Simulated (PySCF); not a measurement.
Isomers of C5H10B2Cl2. The calculation used PySCF, PBE0-D3(BJ)/def2-SVP geometry optimisation, gas phase. One conformer each; no zero-point energy, no entropy. No frequencies were run at this level. Point groups hold within 0.08 Å.

Question: Rank from lowest to highest electronic energy at this level (kcal/mol).
A. `[Cl:1][B:2]([Cl:3])[C@@H:4]1[CH2:5][BH:6][CH2:7][CH2:8][CH2:9]1` with Cl1–B2–C4–C5 21°, B2–C4–C5–B6 -73°, C4–C5–B6–C7 -31°, C5–B6–C7–C8 25°, B6–C7–C8–C9 -35°
B. `[Cl:1][B:2]([Cl:3])[C@@H:4]1[BH:5][CH2:6][CH2:7][CH2:8][CH2:9]1` with Cl1–B2–C4–B5 110°, B2–C4–B5–C6 -115°, C4–B5–C6–C7 -16°, B5–C6–C7–C8 38°, C6–C7–C8–C9 -60°

Answer: B (0.0), A (3.5).

| SMILES | E (Eh) | E rel (kcal/mol) | dipole (D) | point group | A, B, C (MHz) |
| --- | --- | --- | --- | --- | --- |
| ClB(Cl)[C@@H]1BCCCC1 | -1165.70242 | 0.0 | 1.71 | C1 | 1783, 765.3, 621.8 |
| ClB(Cl)[C@@H]1CBCCC1 | -1165.69689 | 3.5 | 1.45 | C1 | 1680, 898.2, 759.2 |

Question: How do the relative energies change in single points at PBE0/pcSseg-1 (no added dispersion term) on the same geometries?

Answer: 
| SMILES | PBE0-D3(BJ)/def2-SVP (kcal/mol) | PBE0/pcSseg-1 (kcal/mol) | shift |
| --- | --- | --- | --- |
| ClB(Cl)[C@@H]1BCCCC1 | 0.0 | 0.0 | 0.0 |
| ClB(Cl)[C@@H]1CBCCC1 | 3.5 | 4.4 | +0.9 |

Each column counts from its own lowest isomer. The order is unchanged; the largest shift is 0.9 kcal/mol.

Wall times with 19 atoms in the input: PBE0/pcSseg-1 NMR shielding (2 runs), 31 to 81 s each; PBE0-D3(BJ)/def2-SVP geometry optimisation (2 runs), 3.1 to 3.4 min each. They ran on one thread of Arm Neoverse N1 or Intel Xeon 6975P-C. This isn't a like-for-like benchmark. The hosts were shared with other jobs, which can slow a run.
